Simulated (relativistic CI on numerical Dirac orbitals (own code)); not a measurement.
# Sensitivity of the levels of U⁶⁺ to α

Method of calculation: Dirac-Coulomb-Breit CI, separate exchange-only KLI orbitals for each configuration, derivatives by finite differences, unscaled Slater integrals, QED left out (own radial code, finite nucleus).

Configuration list (outside the closed core [Xe] 4f14 5d10): 6s2 6p6, 6s2 6p5 5f, 6s2 6p5 6d, 6s2 6p5 6f, 6s 6p6 6d. Double excitations out of closed p, d and f shells are left out; levels of such configurations are missing from the list, as are those of other unlisted configurations, and high levels can miss mixing partners.

With x = (α/α₀)² − 1 an excitation energy changes as ω = ω₀ + qx; K = 2q/ω₀ is the relative enhancement. Terms are leading LS components, so labels can repeat.

Lowest level 6s2 6p6 1S_0.

```tsv
Level	ω₀ (cm⁻¹)	q (cm⁻¹)	K
6s2 6p5 5f 3D_1	91383	57120	1.25
6s2 6p5 5f 3D_2	98324	59920	1.22
6s2 6p5 5f 3G_4	101418	57880	1.14
6s2 6p5 5f 3G_5	104937	62360	1.19
6s2 6p5 5f 3F_3	107186	60350	1.13
6s2 6p5 5f 1F_3	111202	62840	1.13
6s2 6p5 5f 3F_4	118101	63460	1.07
6s2 6p5 5f 1D_2	121074	64180	1.06
6s2 6p5 5f 3G_3	191665	186700	1.95
6s2 6p5 6d 3P°_0	197186	2693	0.0273
6s2 6p5 5f 3D_3	199595	191300	1.92
6s2 6p5 5f 3G_4	202656	194100	1.92
6s2 6p5 6d 3P°_1	202978	4850	0.0478
```

At this charge configurations can still be misplaced by up to about 7 % of their energy. Levels and lines within the n = 5 or 6 shells can be off by up to 10 % or somewhat more, and those that change n by about 2 %, since core polarisation is missing. Levels that differ in their count of f electrons can be misplaced by several ten thousand cm⁻¹, since the correlation energy of f electrons is missing or only estimated; rates across such gaps can be off by orders of magnitude.
